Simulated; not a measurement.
Results of a calculation; reference values are marked as such.
All-electron atom: Cf2+ in [Hg] 5f10 6p5 6f1 (not the ground configuration).

Code: a radial shooting solver on a logarithmic mesh with Libxc functionals. Model: scalar-relativistic Kohn-Sham, LDA (Slater exchange, Perdew-Zunger correlation), spin-unpolarised, spherical densities, finite nucleus; Fermi nuclear charge, rms radius 5.84 fm (estimated from 0.836 A^(1/3) + 0.57 fm).

Energy parts (hartree):
| part | energy |
|---|---|
| total | -32895.0301 |
| kinetic | 39748.5577 |
| electron-nucleus | -84194.8339 |
| Hartree | 12064.6968 |
| exchange-correlation | -513.4507 |

Orbitals (lengths in bohr, moments of r in powers of bohr; <r^-3> diverges for s and p1/2; r(90%) holds 90 % of the orbital's charge):
| orbital | occ. | eigenvalue (hartree) | <r^-3> | r(90%) |
|---|---|---|---|---|
| 1s | 2 | -4976.264 | - | 0.0231 |
| 2s | 2 | -954.4717 | - | 0.0815 |
| 2p | 6 | -774.8897 | 62400 | 0.0809 |
| 3s | 2 | -246.3810 | - | 0.198 |
| 3p | 6 | -197.2506 | 15520 | 0.210 |
| 3d | 10 | -158.5650 | 1622 | 0.198 |
| 4s | 2 | -65.57469 | - | 0.413 |
| 4p | 6 | -49.56111 | 4220 | 0.453 |
| 4d | 10 | -34.84516 | 407.1 | 0.479 |
| 4f | 14 | -19.76089 | 93.37 | 0.485 |
| 5s | 2 | -15.56968 | - | 0.830 |
| 5p | 6 | -10.45046 | 1077 | 0.948 |
| 5d | 10 | -5.46494 | 86.48 | 1.12 |
| 6s | 2 | -2.88590 | - | 1.84 |
| 6p | 5 | -1.68399 | 168.3 | 2.32 |
| 5f | 10 | -0.96373 | 9.974 | 1.84 |
| 6f | 1 | -0.22946 | 0.2170 | 8.42 |

The highest occupied level is 6f at -6.244 eV. The density falls to 0.001 e/bohr^3 at r = 3.97 bohr. Summed over all electrons, <r^2> = 86.61 bohr^2, which gives a Langevin (diamagnetic) susceptibility term of -68.6 x 10^-6 cm^3/mol. The electron density at the nucleus is 1.144e+07 e/bohr^3 (large components only).

The run behind this took 0.2 s (wall time) on one thread (processor not recorded).
